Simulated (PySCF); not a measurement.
Steps of a relaxation of [Tl(CN)2]+

[Tl(CN)2]+ (singlet). PySCF 2.14.0, RKS PBE, Tl def2-SVP with ECP60, C def2-SVP, N def2-SVP; non-relativistic Hamiltonian with scalar-relativistic core potentials where named; density fitting; no spin-orbit coupling. Origin of the start: template. Columns: position (Å) and force (eV/Å). Energies are counted from the last step; some of the 16 steps are shown. Forces carry noise of the integration grid, about 0.01 to 0.03 eV/Å.

Run from Python with OMP_NUM_THREADS=2. Where DIIS fails, smearing, a level shift and second-order steps follow.
It took 26 s on 2 threads of Arm Neoverse V2, on a shared host, from the converged density of the start.

```xyz
5
step 0  E = 0.886 eV
Tl    0.0000    0.0000   -0.2366     0.00    0.00    1.88
C     2.0377    0.0000    0.6753    -1.46    0.00   -1.44
N     3.1057    0.0000    1.1533     0.80    0.00    0.49
C    -2.0377    0.0000    0.6753     1.46    0.00   -1.44
N    -3.1057    0.0000    1.1533    -0.80    0.00    0.49
```

```xyz
5
step 5  E = 0.067 eV
Tl    0.0000    0.0000    0.5290     0.00    0.00    0.02
C     2.0471    0.0000    0.6104     2.15    0.00    0.48
N     3.2225    0.0000    0.8353    -2.09    0.00   -0.49
C    -2.0471    0.0000    0.6104    -2.15    0.00    0.48
N    -3.2225    0.0000    0.8353     2.09    0.00   -0.49
```

```xyz
5
step 10  E = 0.006 eV
Tl    0.0000    0.0000    0.6032     0.00    0.00    0.00
C     2.0516    0.0000    0.6446     0.09    0.00    0.06
N     3.2224    0.0000    0.7640    -0.10    0.00   -0.06
C    -2.0516    0.0000    0.6446    -0.09    0.00    0.06
N    -3.2224    0.0000    0.7640     0.10    0.00   -0.06
```

Problem. Where does the relaxation end?

Solution. It converges at step 15 in D∞h:
```xyz
5
step 15  E = 0
Tl    0.0000    0.0000    0.6823
C     2.0511    0.0000    0.6832
N     3.2271    0.0000    0.6859
C    -2.0511    0.0000    0.6832
N    -3.2271    0.0000    0.6859
```

Problem. How did the contacts change?

Solution. 
```tsv
contact	start (Å)	end (Å)
Tl1–C2 (CN)	2.232	2.051
Tl1–C4 (CN)	2.232	2.051
```
